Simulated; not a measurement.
The structure below was handed to an optimiser as a first guess. C2H10OSi2 (intended: SMILES OC[SiH2]C[SiH3]), positions of O1 and C2 exchanged.

```xyz
15

O     -1.6933     0.1880    -0.3022
C     -2.9398    -0.3306     0.0682
Si    -0.3980    -0.2824     0.9667
C      1.2511     0.4804     0.5276
Si     1.9156    -0.2787    -1.0449
H     -3.2858     0.2545     0.7919
H     -1.4034    -0.2396    -1.2835
H     -1.7394     1.2955    -0.3994
H     -0.8178     0.2198     2.2831
H     -0.2702    -1.7461     1.0266
H      1.1283     1.5741     0.3888
H      1.9691     0.2931     1.3521
H      2.0320    -1.7351    -0.8778
H      1.0100     0.0200    -2.1638
H      3.2415     0.2871    -1.3335
```
Charge 0, spin multiplicity 1.

Level of theory: PBE0/def2-TZVP, restricted.

After 62 energy evaluations the energy has fallen by 158.7 kcal/mol and it rearranges. Against the start: No longer counted as bonds: O1–Si3 (1.87 → 2.83 Å). Newly counted as bonds: C2–Si3 (2.70 → 1.84 Å). The end point (C1): minimum.

Final geometry:
Bonds (Å): O1–C2 1.656, O1–H7 0.983, O1–H8 0.966, C2–Si3 1.836, C2–H6 1.093, Si3–C4 1.893, Si3–H9 1.504, Si3–H10 1.491, C4–Si5 1.862, C4–H11 1.095, C4–H12 1.095, Si5–H13 1.480, Si5–H14 1.512, Si5–H15 1.492; angles (°): C2–O1–H7 99.1, C2–O1–H8 103.0, H7–O1–H8 104.9, O1–C2–Si3 108.1, O1–C2–H6 99.9, Si3–C2–H6 116.1, C2–Si3–C4 108.0, C2–Si3–H9 122.4, C2–Si3–H10 102.8, C4–Si3–H9 106.1, C4–Si3–H10 110.1, H9–Si3–H10 107.2, Si3–C4–Si5 112.6, Si3–C4–H11 110.2, Si3–C4–H12 110.0, Si5–C4–H11 108.6, Si5–C4–H12 109.0, H11–C4–H12 106.2, C4–Si5–H13 115.2, C4–Si5–H14 110.2, C4–Si5–H15 111.3, H13–Si5–H14 108.3, H13–Si5–H15 108.4, H14–Si5–H15 102.8.

Another start of this set ends 77.8 kcal/mol lower at this level (the intended structure, SMILES OC[SiH2]C[SiH3]; C1). Bonds are judged by distance (1.2 times the sum of covalent radii, 1.32 for bridging hydrogen, 1.5 where pieces are held stiffly; atoms across a flat four-ring of two O, N, S or halogen bridges, and doubly bridged s-block atoms, are not joined).
